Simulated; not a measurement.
Two members of one family (Series GeCl2X2), computed with an electronic-structure code in the gas phase. The two geometries come from different levels. Binding counts from free atoms in the multiplicity of their measured ground term, without zero-point energy. A dash marks a value that wasn't run or was left out as unsound. The structures are stationary points that may keep the symmetry of their start. Remarks come from the PBE and PBE0 runs and from stability tests at other levels; not every state was tested. HOMO above LUMO (over both spins in singlets and doublets, within one spin in higher multiplets; at PBE or PBE0), or a gap under 0.15 eV within one spin, warns that the state may not be the lowest or that an electron is smeared out.

First: Ge(OH)2Cl2 (singlet, charge 0, PBE0-D4/def2-SVP geometry).

```csv
atom,x (Å),y (Å),z (Å)
Ge1,0.1066,0.0474,-0.0313
O2,-0.8997,0.5138,1.3137
H3,-0.7483,1.4230,1.5965
O4,-0.7507,-1.2450,-0.8270
H5,-0.1686,-1.8295,-1.3276
Cl6,2.0369,-0.6365,0.5960
Cl7,0.4239,1.7268,-1.3203
```

```csv
level,HOMO (eV),LUMO (eV),gap (eV),vertical IE (eV),vertical triplet (eV),binding per atom (eV)
PBE-D4/def2-SVP,-7.53,-1.89,5.64,–,–,3.58
PBE-D4/def2-TZVP,-7.82,-2.23,5.59,10.74,5.54,3.59
r2SCAN-D4/def2-TZVP,-8.23,-1.94,6.29,11.07,5.99,3.54
PBE0-D4/def2-SVP,-9.17,-0.92,8.25,–,–,3.46
PBE0-D4/def2-TZVP,-9.36,-1.21,8.14,11.47,6.34,3.49
```

Remarks: gap within one spin near zero at PBE or PBE0 (+1 doublet), gap within one spin near zero at PBE or PBE0 (triplet).

Second: Ge(CF3)2Cl2 (singlet, charge 0, r2SCAN-D4/def2-SVP geometry).

```xyz
11

Ge    0.0454   -0.4680   -0.5792
C    -1.5757   -0.2571    0.5704
F    -2.5811   -1.0273    0.1443
F    -1.9844    1.0202    0.5588
F    -1.2920   -0.5937    1.8374
C     1.5296    0.7313    0.0155
F     1.8260    0.4915    1.3015
F     1.1612    2.0156   -0.0969
F     2.6324    0.5435   -0.7141
Cl   -0.4744    0.0358   -2.5885
Cl    0.7130   -2.4917   -0.4493
```

Q: What does the change do? Estimate second minus first.

A: 
```json
{"level": "PBE-D4/def2-SVP", "Δ HOMO (eV)": "-0.15", "Δ LUMO (eV)": "-0.14", "Δ gap (eV)": "0.01", "Δ vertical IE (eV)": "–", "Δ vertical triplet (eV)": "–", "Δ binding per atom (eV)": "0.64"}
{"level": "PBE-D4/def2-TZVP", "Δ HOMO (eV)": "-0.12", "Δ LUMO (eV)": "-0.14", "Δ gap (eV)": "-0.02", "Δ vertical IE (eV)": "-0.18", "Δ vertical triplet (eV)": "-0.04", "Δ binding per atom (eV)": "0.50"}
{"level": "r2SCAN-D4/def2-TZVP", "Δ HOMO (eV)": "-0.10", "Δ LUMO (eV)": "-0.23", "Δ gap (eV)": "-0.13", "Δ vertical IE (eV)": "–", "Δ vertical triplet (eV)": "-0.16", "Δ binding per atom (eV)": "0.39"}
{"level": "PBE0-D4/def2-SVP", "Δ HOMO (eV)": "-0.18", "Δ LUMO (eV)": "-0.28", "Δ gap (eV)": "-0.11", "Δ vertical IE (eV)": "–", "Δ vertical triplet (eV)": "–", "Δ binding per atom (eV)": "0.54"}
{"level": "PBE0-D4/def2-TZVP", "Δ HOMO (eV)": "-0.10", "Δ LUMO (eV)": "-0.23", "Δ gap (eV)": "-0.13", "Δ vertical IE (eV)": "-0.17", "Δ vertical triplet (eV)": "-0.11", "Δ binding per atom (eV)": "0.42"}
```

Wall-clock times: PBE-D4/def2-SVP single point (2 runs, 7 to 11 atoms), 0.95 to 2.9 s each; PBE0-D4/def2-SVP single point (2 runs, 7 to 11 atoms), 1.5 to 4.8 s each; PBE-D4/def2-TZVP single point (7 runs, 7 to 11 atoms), 1.9 to 18 s each; r2SCAN-D4/def2-TZVP single point (5 runs, 7 to 11 atoms), 4.3 to 42 s each; PBE0-D4/def2-SVP relaxation (7 atoms), 15 s; PBE0-D4/def2-TZVP single point (7 runs, 7 to 11 atoms), 3.2 to 65 s each; r2SCAN-D4/def2-SVP relaxation (11 atoms), 74 s. They ran on 4 threads of Arm Neoverse V1 or Arm Neoverse V2. Launch command of the longest: `dft run in.yaml --threads 4 --pin off --events-out ev --progress --plain --max-ram 6963MiB`. The times give a sense of scale, and aren't a controlled comparison. The hosts were shared, and the program was a development build.
